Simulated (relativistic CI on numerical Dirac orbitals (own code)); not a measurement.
## Rn⁸⁵⁺: sensitivity of the levels to the model

Base calculation: Dirac-Coulomb-Breit CI, separate exchange-only KLI orbitals for each configuration, model QED (radiative potential, 1s self-energy scaled to tabulated hydrogen-like ionisation energies).

CI space: 1s, 2s, 2p, 3s, 3p, 3d, 4s, 4p, 4d, 4f, 5s, 5p, 5d, 5f, 5g, 6s, 6p, 6d. Levels of other configurations are missing.

Variants: (1) QED terms removed; (2) non-relativistic limit. Shifts of the energy above 1s ²S1/2, in eV, for the lowest level and the first level of each name with at least 55 % of one term (blank where a level changes its place among those of its configuration and J or its character, or is not in the variant):

| Level | Base | Δ(1) | Δ(2) |
| --- | --- | --- | --- |
| 1s ²S1/2 | 0 | 0 | 0 |
| 2p ²P°1/2 | 83732 | +202 | -8273 |
| 2s ²S1/2 | 83782 | +169 | -8321 |
| 2p ²P°3/2 | 87042 | +201 | -11582 |
| 3p ²P°1/2 | 100289 | +207 | -10854 |
| 3s ²S1/2 | 100304 | +197 | -10868 |
| 3d ²D3/2 | 101274 | +209 | -11838 |
| 3p ²P°3/2 | 101276 | +207 | -11841 |
| 3d ²D5/2 | 101537 | +208 | -12102 |
| 4p ²P°1/2 | 105938 | +208 | -11611 |
| 4s ²S1/2 | 105944 | +204 | -11617 |
| 4d ²D3/2 | 106349 | +209 | -12022 |
| 4p ²P°3/2 | 106350 | +208 | -12023 |
| 4f ²F°5/2 | 106461 | +209 | -12134 |

Run times: 3 timed runs behind this took 0.25 to 2 s of wall time each, on one thread (processor not recorded).
